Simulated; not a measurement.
Reactions of `CC1N[SiH2]1`.

Gas-phase electronic energies from the program, PBE0-D4/def2-TZVP geometries. CCSD(T)/CBS adds triple-zeta CCSD(T) − MP2 to the extrapolated MP2 energy (def2 sets, frozen cores). This one scheme is used for every species. For Se outer-core shells are correlated without core-valence functions, which leaves a few kJ/mol of doubt a bond. Scalar relativity is left out up to krypton. Each species was taken in one conformer, which may not be the lowest. Close contacts that the SMILES don't draw, and that count in the energies: Al···F 2.01 Å in `FC[Se][AlH2]`.

```json
{"reaction": "`CC1N[SiH2]1` + H₂S → `SC1N[SiH2]1` + CH₄", "CCSD/CBS(def2) (kJ/mol)": "-2", "CCSD(T)/CBS(def2) (kJ/mol)": "-5"}
{"reaction": "`CC1N[SiH2]1` + `FC[Se][AlH2]` → `C[C@@H]1N[Si@@H]1F` + `C[Se][AlH2]`", "CCSD/CBS(def2) (kJ/mol)": "-228", "CCSD(T)/CBS(def2) (kJ/mol)": "-224"}
{"reaction": "`CC1N[SiH2]1` → `N=CC[SiH3]`", "CCSD/CBS(def2) (kJ/mol)": "-29", "CCSD(T)/CBS(def2) (kJ/mol)": "-28"}
{"reaction": "`CC1N[SiH2]1` → `N/C=C/[SiH3]`", "CCSD/CBS(def2) (kJ/mol)": "-36", "CCSD(T)/CBS(def2) (kJ/mol)": "-35"}
{"reaction": "`CC1N[SiH2]1` → `CC[Si]N`", "CCSD/CBS(def2) (kJ/mol)": "-98", "CCSD(T)/CBS(def2) (kJ/mol)": "-96"}
{"reaction": "`CC1N[SiH2]1` + `C=CC=C` → `C=CC(=C)C` + `C1N[SiH2]1`", "CCSD/CBS(def2) (kJ/mol)": "-4", "CCSD(T)/CBS(def2) (kJ/mol)": "-4"}
{"reaction": "`CC1N[SiH2]1` + `OCS` → `CSCO` + `C1N[SiH2]1`", "CCSD/CBS(def2) (kJ/mol)": "-1", "CCSD(T)/CBS(def2) (kJ/mol)": "-2"}
```

Largest T1 diagnostic: 0.013, for `SC1N[SiH2]1`.

Wall times of runs on species here (3 to 13 atoms): PBE0-D4/def2-TZVP relaxation (15 runs), 0.6 to 46 s each; PBE0-D4/def2-TZVP vibrational analysis (14 runs), 1.7 s to 4.2 min each. They ran on 2 to 4 threads of various AMD EPYC, Arm Neoverse and Intel Xeon processors (where recorded). Some hosts were shared, and the program was a development build.
